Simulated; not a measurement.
Relaxation of [SiH2F]+ (start shape: T-shaped, trans H/H). Method: PBE0-D3(BJ)/def2-TZVP, restricted.

Input:
```yaml
crystal:
  periodic: [false, false, false]
  atoms:
    - { symbol: Si, position_ang: [-0.4251, 0.0, 0.0] }
    - { symbol: H, position_ang: [-0.4251, 0.0, 1.4374] }
    - { symbol: H, position_ang: [-0.4251, 0.0, -1.4374] }
    - { symbol: F, position_ang: [1.2754, 0.0, 0.0] }
basis:
  gaussian: { orbitals: def2-TZVP }
hamiltonian:
  xc: pbe0
  dispersion: d3bj
total_charge: 1
magnetization:
  spin_polarized: false
relax:
  f_tol: 0.004
  max_steps: 150
  escape_saddle: false
```

Output:

```
[...]
integrals: 0.01 GiB planned
512 factors; their error is unknown
mean field: 0.17 GiB planned
mean field evaluation 1: about -10600.3330 eV, gradient 9.1e1 eV
mean field evaluation 2: about -10393.7931 eV, gradient 2.4e2 eV
mean field evaluation 4: about -10612.7441 eV, gradient 5.0e0 eV
mean field evaluation 8: about -10612.7782 eV, gradient 1.4e-1 eV
mean field evaluation 16: about -10612.8214 eV, gradient 2.7e-5 eV
mean field -10612.82139037 eV, -390.0139924673 hartree, gradient 2.7e-5 eV, S^2 0.000000; 0 other end points of the search recorded, 0 dependent functions left out
the calculation of the forces begins
reference -10612.82141182 eV, -390.0139932556 hartree; 12, 12 occupied and 68, 68 virtual orbitals, 512 factors
relax step   1: F+E_penalty+E_count = -10612.85556183 eV  Δ(F+E_penalty+E_count) = +0.000e0 eV  max|allowed force component| = 6.587e0 eV/Å  Δτ_max = 0.0000 Å  (27 SCF iters, accepted)
these checks for a lower state are left out or cut short: starts, cluster_reference, orbital_swaps, neighbouring_geometries, increment
integrals: 0.01 GiB planned
512 factors; their error is unknown
mean field: 0.17 GiB planned
mean field -10613.77875657 eV, -390.0491750262 hartree, gradient 1.1e-5 eV, S^2 0.000000; 0 other end points of the search recorded, 0 dependent functions left out
the calculation of the forces begins
reference -10613.77877835 eV, -390.0491758265 hartree; 12, 12 occupied and 68, 68 virtual orbitals, 512 factors
relax step   2: F+E_penalty+E_count = -10613.81275231 eV  Δ(F+E_penalty+E_count) = -9.572e-1 eV  max|allowed force component| = 4.532e0 eV/Å  Δτ_max = 0.1721 Å  (28 SCF iters, accepted)
these checks for a lower state are left out or cut short: starts, cluster_reference, orbital_swaps, neighbouring_geometries, increment
integrals: 0.01 GiB planned
512 factors; their error is unknown
mean field: 0.17 GiB planned
mean field evaluation 32: about -10614.0582 eV, gradient 3.3e-4 eV
mean field -10614.05815267 eV, -390.0594426437 hartree, gradient 1.4e-5 eV, S^2 0.000000; 0 other end points of the search recorded, 0 dependent functions left out
the calculation of the forces begins
reference -10614.05817471 eV, -390.0594434536 hartree; 12, 12 occupied and 68, 68 virtual orbitals, 512 factors
relax step   3: F+E_penalty+E_count = -10614.09226737 eV  Δ(F+E_penalty+E_count) = -2.795e-1 eV  max|allowed force component| = 5.049e0 eV/Å  Δτ_max = 0.1946 Å  (29 SCF iters, accepted)
these checks for a lower state are left out or cut short: starts, cluster_reference, orbital_swaps, neighbouring_geometries, increment
integrals: 0.01 GiB planned
512 factors; their error is unknown
mean field: 0.17 GiB planned
mean field -10614.28444875 eV, -390.0677588712 hartree, gradient 9.3e-6 eV, S^2 0.000000; 0 other end points of the search recorded, 0 dependent functions left out
the calculation of the forces begins
reference -10614.28447085 eV, -390.0677596832 hartree; 12, 12 occupied and 68, 68 virtual orbitals, 512 factors
relax step   4: F+E_penalty+E_count = -10614.31847122 eV  Δ(F+E_penalty+E_count) = -2.262e-1 eV  max|allowed force component| = 3.574e-1 eV/Å  Δτ_max = 0.0917 Å  (26 SCF iters, accepted)
these checks for a lower state are left out or cut short: starts, cluster_reference, orbital_swaps, neighbouring_geometries, increment
integrals: 0.01 GiB planned
512 factors; their error is unknown
mean field: 0.17 GiB planned
mean field -10614.29441376 eV, -390.0681250787 hartree, gradient 1.2e-5 eV, S^2 0.000000; 0 other end points of the search recorded, 0 dependent functions left out
the calculation of the forces begins
reference -10614.29443580 eV, -390.0681258884 hartree; 12, 12 occupied and 68, 68 virtual orbitals, 512 factors
relax step   5: F+E_penalty+E_count = -10614.32845846 eV  Δ(F+E_penalty+E_count) = -9.987e-3 eV  max|allowed force component| = 1.375e-1 eV/Å  Δτ_max = 0.0143 Å  (25 SCF iters, accepted)
these checks for a lower state are left out or cut short: starts, cluster_reference, orbital_swaps, neighbouring_geometries, increment
integrals: 0.01 GiB planned
512 factors; their error is unknown
mean field: 0.17 GiB planned
mean field -10614.29562188 eV, -390.0681694762 hartree, gradient 1.2e-5 eV, S^2 0.000000; 0 other end points of the search recorded, 0 dependent functions left out
the calculation of the forces begins
reference -10614.29564389 eV, -390.0681702848 hartree; 12, 12 occupied and 68, 68 virtual orbitals, 512 factors
relax step   6: F+E_penalty+E_count = -10614.32967792 eV  Δ(F+E_penalty+E_count) = -1.219e-3 eV  max|allowed force component| = 4.914e-3 eV/Å  Δτ_max = 0.0066 Å  (26 SCF iters, accepted)
these checks for a lower state are left out or cut short: starts, cluster_reference, orbital_swaps, neighbouring_geometries, increment
integrals: 0.01 GiB planned
512 factors; their error is unknown
mean field: 0.17 GiB planned
mean field evaluation 64: about -10614.2956 eV, gradient 1.6e-5 eV
mean field -10614.29562318 eV, -390.0681695240 hartree, gradient 1.6e-5 eV, S^2 0.000000; 0 other end points of the search recorded, 0 dependent functions left out
the calculation of the forces begins
reference -10614.29564518 eV, -390.0681703325 hartree; 12, 12 occupied and 68, 68 virtual orbitals, 512 factors
relax step   7: F+E_penalty+E_count = -10614.32967957 eV  Δ(F+E_penalty+E_count) = -1.647e-6 eV  max|allowed force component| = 1.928e-4 eV/Å  Δτ_max = 0.0003 Å  (16 SCF iters, accepted)
integrals: 0.01 GiB planned
512 factors; their error is unknown
mean field: 0.17 GiB planned
mean field -10614.29562318 eV, -390.0681695240 hartree, gradient 2.2e-5 eV, S^2 0.000000; 1 other end points of the search recorded, 0 dependent functions left out
the calculation of the forces begins
reference -10614.29564518 eV, -390.0681703325 hartree; 12, 12 occupied and 68, 68 virtual orbitals, 512 factors
Total energy: -10614.32970157 eV, -390.0694218816 hartree
Atom 0 at    -0.063525    -0.000000    -0.000000 Å, force     0.000032     0.000000    -0.000000 eV/Å
Atom 1 at    -0.704669     0.000000     1.321341 Å, force    -0.000113    -0.000000    -0.000102 eV/Å
Atom 2 at    -0.704669     0.000000    -1.321341 Å, force    -0.000113    -0.000000     0.000102 eV/Å
Atom 3 at     1.472963     0.000000     0.000000 Å, force     0.000193    -0.000000     0.000000 eV/Å
Dipole moment:    -0.766070    -0.000000     0.000000 e Å
```

Vibrations at the relaxed geometry, end of the output:

```
integrals: 0.01 GiB planned
512 factors; their error is unknown
mean field: 0.17 GiB planned
mean field evaluation 64: about -10614.2956 eV, gradient 1.8e-6 eV
mean field -10614.29556930 eV, -390.0681675439 hartree, gradient 1.8e-6 eV, S^2 0.000000; 0 other end points of the search recorded, 0 dependent functions left out
the calculation of the forces begins
reference -10614.29559130 eV, -390.0681683523 hartree; 12, 12 occupied and 68, 68 virtual orbitals, 512 factors
Total energy: -10614.32970157 eV, -390.0694218816 hartree
Atom 0 at    -0.063525     0.000000     0.000000 Å, force     0.000034     0.000000    -0.000000 eV/Å
Atom 1 at    -0.704669     0.000000     1.321341 Å, force    -0.000113    -0.000000    -0.000102 eV/Å
Atom 2 at    -0.704669     0.000000    -1.321341 Å, force    -0.000113    -0.000000     0.000102 eV/Å
Atom 3 at     1.472963     0.000000     0.000000 Å, force     0.000191    -0.000000     0.000000 eV/Å
Dipole moment:    -0.766070     0.000000    -0.000000 e Å
Vibrations: 674.74 734.57 915.57 1055.85 2294.24 2371.02 cm⁻¹, zero-point energy 0.498789 eV
```

Outcome: the intended bonds are there, in a shape that is trigonal planar; minimum. Bonds are judged by distance (1.2 times the sum of covalent radii, 1.32 for bridging hydrogen, 1.5 where pieces are held stiffly; atoms across a flat four-ring of two O, N, S or halogen bridges, and doubly bridged s-block atoms, are not joined).
